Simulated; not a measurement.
HCu, quintet, at a GFN2-xTB geometry of the parent state (such geometries of metal compounds can be far from the true shape) (another spin typed on purpose, not shown lowest).

The input:
Input:
```yaml
crystal:
  periodic: [false, false, false]
  atoms:
    - {symbol: Cu, position_ang: [-0.00000000, -0.00000000, -0.04747396]}
    - {symbol: H, position_ang: [0.00000000, 0.00000000, 1.37674489]}
basis:
  gaussian:
    orbitals: def2-SVP
hamiltonian:
  xc: pbe0
magnetization: {spin_polarized: false, initial_magnetization: 4}
```

Q: Estimate the total energy that PBE0/def2-SVP returns for this input.

A: -1640.2174 Eh
